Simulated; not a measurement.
Reactions of `[BH2][GeH2][CH2][SiH3]`.

Calculated with an electronic-structure code (gas phase, PBE0-D4/def2-TZVP geometries, no zero-point term in ΔE). CCSD(T)/CBS adds triple-zeta CCSD(T) − MP2 to the extrapolated MP2 energy (def2 sets, frozen cores). Double bonds are as drawn, so ΔE can hold a change between cis and trans. For Br, Ga, Ge outer-core shells are correlated without core-valence functions, which leaves a few kJ/mol of doubt a bond. Scalar relativity is left out up to krypton. One conformer a species, not always the lowest.

**Question.** Order these by ΔE at CCSD(T)/CBS, lowest first. (Best estimate.)
A. `[BH2][GeH2][CH2][SiH3]` + `O[CH2][GaH2]` → `[OH][GeH2][CH2][SiH3]` + `B[CH2][GaH2]`
B. `[BH2][GeH2][CH2][SiH3]` + `O=[CH][GeH2][Cl]` → `[SiH3][CH2][GeH2][Cl]` + `[BH2][GeH2][CH]=O`
C. `[BH2][GeH2][CH2][SiH3]` + `BC(=C)Br` → `[BH2][GeH2][Br]` + `BC(=C)C[SiH3]`
D. `[BH2][GeH2][CH2][SiH3]` + `CC#C[SiH3]` → `[BH2][GeH2][SiH3]` + `CC#CC[SiH3]`
E. `[BH2][GeH2][CH2][SiH3]` + `C/C=C(/C)F` → `B/C(C)=C/C` + `[F][GeH2][CH2][SiH3]`
F. `[BH2][GeH2][CH2][SiH3]` + `NBS` → `[SiH3]NBS` + `[BH2][GeH2][CH3]`
G. `[BH2][GeH2][CH2][SiH3]` + `[CH3][Zn][CH2]F` → `[F][GeH2][CH2][SiH3]` + `B[CH2][Zn][CH3]`

**Answer.** G (-59.1 kcal/mol), A (-47.9 kcal/mol), E (-37.7 kcal/mol), C (-24.0 kcal/mol), F (-9.3 kcal/mol), B (-2.5 kcal/mol), D (+7.8 kcal/mol).

Largest T1 diagnostic: 0.016, for `[BH2][GeH2][CH]=O`.

Wall-clock times of runs on species here (7 to 14 atoms): PBE0-D4/def2-TZVP relaxation (21 runs), 8 to 97 s each; PBE0-D4/def2-TZVP vibrational analysis (14 runs), 53 s to 3.2 min each. They ran on 2 to 4 threads of various AMD EPYC, Arm Neoverse and Intel Xeon processors (where recorded). Some hosts were shared with other jobs. The program was a development build.
